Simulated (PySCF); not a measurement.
Intended: C₆H₁₃O, doublet, at a GFN2-xTB geometry, MP2/STO-3G in PySCF.

Input for PySCF:
```python
from pyscf import gto, scf, mp

mol = gto.M(
    atom='''
C    -2.13401126   -1.15750947    0.89014235
C    -1.01991769   -0.58716968    0.01233565
C    -1.60292900    0.46154716   -0.96106109
C     0.04985495    0.02042341    0.83743466
C     1.42337374    0.31101235    0.34457205
C     1.96300372   -0.69874433   -0.66265601
O     1.47385920    1.59557992   -0.30265404
H    -2.58626910   -0.37155628    1.49133412
H    -1.73886860   -1.91818758    1.55937170
H    -2.90898146   -1.60755191    0.27401043
H    -0.60014975   -1.39612906   -0.59501737
H    -2.08518019    1.26142492   -0.40337419
H    -0.81171411    0.89063049   -1.56986026
Hh    -2.33956438   -0.00333957   -1.61238938
H    -0.24573898    0.49972992    1.75916002
H     2.10543560    0.34767732    1.21355023
H     1.37670832   -0.66517776   -1.57580281
H     1.93362914   -1.70003459   -0.24220522
H     2.98969439   -0.44243316   -0.90852479
H     1.04387866    2.24295108    0.26637435
''',
    basis='sto-3g',
    spin=1,
    verbose=4,
)

mf = scf.UHF(mol)
mf.kernel()

pt = mp.MP2(mf)
pt.kernel()
print('E(MP2) = %.10f' % pt.e_tot)
```

It wrote (shortened):

```
Traceback (most recent call last):
  File "input.py", line 3, in <module>
  File "site-packages/pyscf/gto/mole.py", line 119, in M
  File "site-packages/pyscf/gto/mole.py", line 2558, in build
  File "site-packages/pyscf/gto/mole.py", line 394, in format_atom
  File "site-packages/pyscf/gto/mole.py", line 394, in <listcomp>
  File "site-packages/pyscf/gto/mole.py", line 373, in str2atm
  File "site-packages/pyscf/data/elements.py", line 1218, in _atom_symbol
RuntimeError: Unsupported atom symbol HH
```

What went wrong, and how is it mended?

The element symbol of atom 14 was typed as Hh. The program stops before any SCF cycle: `RuntimeError: Unsupported atom symbol HH`. Mend: type H.
```diff
-Hh    -2.33956438   -0.00333957   -1.61238938
+H    -2.33956438   -0.00333957   -1.61238938
```
The mended run converges to -306.13657 Eh.
